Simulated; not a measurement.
Reactions of Cl2FH3SSi2 (`F[SiH](Cl)S[SiH2]Cl`).

Isolated molecules relaxed with PBE0-D4/def2-TZVP; ΔE leaves out vibrations. CCSD(T)/CBS adds triple-zeta CCSD(T) − MP2 to the extrapolated MP2 energy (def2 sets, frozen cores). This one scheme is used for every species. DFT in def2-TZVPP. def2 core potentials past Kr. For Ge, I outer-core shells are correlated without core-valence functions, which leaves a few kJ/mol of doubt a bond. Scalar relativity is left out up to krypton. Each species was taken in one conformer, which may not be the lowest. Close contacts that the SMILES don't draw, and that count in the energies: S···B 2.11 Å in `BCS[SiH](F)Cl`.

```tsv
reaction	r2SCAN-D4 (kcal/mol)	PBE0-D4 (kcal/mol)	MP2/CBS(def2) (kcal/mol)	CCSD(T)/CBS(def2) (kcal/mol)
`F[SiH](Cl)S[SiH2]Cl` + H₂S → `F[SiH2]Cl` + `SS[SiH2]Cl`	26.1	25.6	26.6	25.7
`F[SiH](Cl)S[SiH2]Cl` + `[SiH3]C1N[SiH2]1` → `Cl[SiH2]S[SiH2]Cl` + `F[Si@H]1N[C@@H]1[SiH3]`	0.6	0.3	0.1	0.1
`F[SiH](Cl)S[SiH2]Cl` + `F[CH]([SiH3])[GeH3]` → `FC([SiH3])[SiH2]Cl` + `F[SiH](Cl)[S][GeH3]`	-0.5	-0.6	0.4	0.0
`F[SiH](Cl)S[SiH2]Cl` + `C#CCS` → `C#CC[SiH](F)Cl` + `SS[SiH2]Cl`	8.0	8.0	9.3	8.5
`F[SiH](Cl)S[SiH2]Cl` + `[SiH3][SiH2]S` → `F[SiH](Cl)[SiH2][SiH3]` + `SS[SiH2]Cl`	38.0	36.4	41.6	38.5
`F[SiH](Cl)S[SiH2]Cl` + HI → `F[SiH](Cl)I` + `S[SiH2]Cl`	-3.6	-3.5	-5.0	-4.2
`F[SiH](Cl)S[SiH2]Cl` + `B[SiH2]C` → `C[SiH](Cl)S[SiH2]Cl` + `B[SiH2]F`	-0.4	-0.8	-1.9	-1.3
`F[SiH](Cl)S[SiH2]Cl` + `BCN(B)C` → `BN(C)[SiH2]Cl` + `BCS[SiH](F)Cl`	-7.6	-7.1	-9.2	-7.4
`F[SiH](Cl)S[SiH2]Cl` + `C[N]([GeH3])[SiH](O)F` → `CN([SiH2]Cl)[SiH](O)F` + `F[SiH](Cl)[S][GeH3]`	-11.3	-10.9	-10.7	-10.9
`F[SiH](Cl)S[SiH2]Cl` + `O[SiH2][S][GeH3]` → `O[SiH2]S[SiH2]Cl` + `F[SiH](Cl)[S][GeH3]`	-2.7	-2.6	-3.0	-2.8
```

Largest T1 diagnostic: 0.013, for `[SiH3]C1N[SiH2]1`.

Wall-clock times of runs on species here (2 to 14 atoms): PBE0-D4/def2-TZVPP single point (27 runs), 0.25 to 12 s each on 2 to 4 threads, plus one NVIDIA H100 GPU for 4 of the runs; PBE0-D4/def2-TZVP vibrational analysis (14 runs), 2.9 s to 4.2 min each on 2 to 4 threads. They ran on various AMD EPYC, Arm Neoverse and Intel Xeon processors (where recorded). Some hosts and some GPUs were shared, so the times are rough. The program was a development build.
